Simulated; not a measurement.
Reaction (hydrogenolysis of a C–N bond): `NCO[SiH3]` + H₂ → `CO[SiH3]` + NH₃

Isolated molecules relaxed with PBE0-D4/def2-TZVP; ΔE leaves out vibrations. CBS: MP2 limit from def2 TZ/QZ plus the TZ coupled-cluster correction, frozen cores. This one scheme is used for every species. DFT in def2-TZVPP. One conformer a species, not always the lowest.

```csv
level,ΔE (kJ/mol),difference from CCSD(T)/CBS
B97M-V,-63.2,-1.5
r2SCAN0-D4,-58.7,3.0
ωB97X-V,-57.3,4.4
PBE-QIDH,-60.6,1.1
PBE,-56.9,4.8
BLYP,-62.4,-0.7
HF/def2-SVP,-63.6,-1.9
CCSD(T)/def2-SVP,-49.0,12.7
HF/def2-TZVPP,-73.7,-12.0
SCS-MP2/def2-QZVPP,-62.4,-0.7
CCSD(T)/CBS,-61.7,0
```

Largest T1 diagnostic among the species: 0.011.

The D4 term adds +5.9 kJ/mol with B3LYP and +3.2 kJ/mol with PBE0; it sums over pairs of atoms, weighted by their polarisabilities, and B3LYP, whose exchange is more repulsive, gets the larger term. From PBE to PBE0 (25 % exact exchange), in def2-TZVPP and without D4, ΔE moves by −4.2 kJ/mol.

B3LYP here is the variant with VWN-RPA as its local correlation; programs differ in this.

CCSD(T)/CBS has its own doubt, a few kJ/mol and more with outer-core shells, so smaller differences from it don't rank the levels.

Wall-clock times of runs on species here (2 to 11 atoms): CCSD(T)/def2-SVP single point (4 runs), 0.1 to 4.2 s each; PBE0-D4/def2-TZVP vibrational analysis (4 runs), 0.15 s to 2.6 min each. They ran on 2 threads of AMD EPYC 7R13 or Arm Neoverse V2 (where recorded). Some hosts were shared with other jobs. The program was a development build.
